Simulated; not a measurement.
A nudged elastic band was laid between two geometries of CH₂FGeNOS (8 atoms, charge 0, multiplicity 1).

Theory: RKS B3LYP-D4/def2-SVP.

* movable images: 7
* climbing image: yes
* spring: 5.0 eV/Å²
* optimiser: quadratic models (default)
* start path: through a guess of the saddle point
* force threshold: 0.03 eV/Å
* iteration limit: 60
* end points: relaxed

Initial state:

```xyz
8
Properties=species:S:1:pos:R:3
O 2.123 0.166 0.810
C 0.870 0.086 0.387
N 0.475 -0.522 -0.676
Ge -1.319 -0.126 -0.389
F -1.981 0.976 -1.559
S -0.387 0.905 1.417
H 2.672 -0.311 0.161
H -2.360 -1.232 -0.206
```

Final state:

```xyz
8
Properties=species:S:1:pos:R:3
O 2.185 0.479 1.247
C 1.101 0.306 0.784
N 0.711 -0.382 -0.341
Ge -1.128 -0.122 -0.315
F -1.631 0.863 -1.658
S -0.528 0.957 1.518
H 1.417 -0.805 -0.940
H -2.035 -1.351 -0.350
```

(1) What changes between the two ends?

(2) Give the energies along the band, and the barrier.

(3) What is the geometry of the highest image?

(4) What are the harmonic wavenumbers there?

The band took 14 iterations and about 5 core-minutes.

Results:

(1) Bonds broken: O1–H7. Bonds formed: N3–H7.

(2) The forces met the threshold. The highest image is number 4 of 0 to 8, 1.47 eV above the first end and 2.49 eV above the last; the last end lies 1.02 eV below the first. A vibrational analysis at the climbing image gives one clearly imaginary mode, 1928i cm⁻¹: a first-order saddle point. The orbitals stay closed-shell, which can raise the energy where a bond breaks towards radicals; this wasn't checked here.

```json
{"image": "0", "path coordinate (Å)": "0.00", "energy (eV)": "0.00", "O1–H7 (Å)": "0.97", "N3–H7 (Å)": "2.36"}
{"image": "1", "path coordinate (Å)": "0.26", "energy (eV)": "0.08", "O1–H7 (Å)": "0.98", "N3–H7 (Å)": "2.15"}
{"image": "2", "path coordinate (Å)": "0.52", "energy (eV)": "0.37", "O1–H7 (Å)": "1.00", "N3–H7 (Å)": "1.90"}
{"image": "3", "path coordinate (Å)": "0.77", "energy (eV)": "0.93", "O1–H7 (Å)": "1.09", "N3–H7 (Å)": "1.62"}
{"image": "4", "path coordinate (Å)": "1.03", "energy (eV)": "1.47", "O1–H7 (Å)": "1.34", "N3–H7 (Å)": "1.37"}
{"image": "5", "path coordinate (Å)": "1.32", "energy (eV)": "0.73", "O1–H7 (Å)": "1.67", "N3–H7 (Å)": "1.14"}
{"image": "6", "path coordinate (Å)": "1.61", "energy (eV)": "-0.29", "O1–H7 (Å)": "2.03", "N3–H7 (Å)": "1.04"}
{"image": "7", "path coordinate (Å)": "1.90", "energy (eV)": "-0.86", "O1–H7 (Å)": "2.38", "N3–H7 (Å)": "1.02"}
{"image": "8", "path coordinate (Å)": "2.19", "energy (eV)": "-1.02", "O1–H7 (Å)": "2.65", "N3–H7 (Å)": "1.02"}
```

(3) 
```xyz
8
Properties=species:S:1:pos:R:3
O 2.200 0.172 0.825
C 0.954 0.219 0.622
N 0.626 -0.421 -0.496
Ge -1.202 -0.133 -0.369
F -1.828 0.951 -1.572
S -0.438 0.933 1.508
H 1.983 -0.495 -0.314
H -2.204 -1.283 -0.260
```

(4) 1928i, 99, 163, 249, 335, 409, 437, 550, 590, 664, 718, 750, 986, 1040, 1381, 1617, 2006, 2190 cm⁻¹.

The run took 2.6 min on 2 threads of AMD EPYC 9R45 96-Core Processor (Zen 5), with other jobs on the host, peak memory 0.33 GiB.
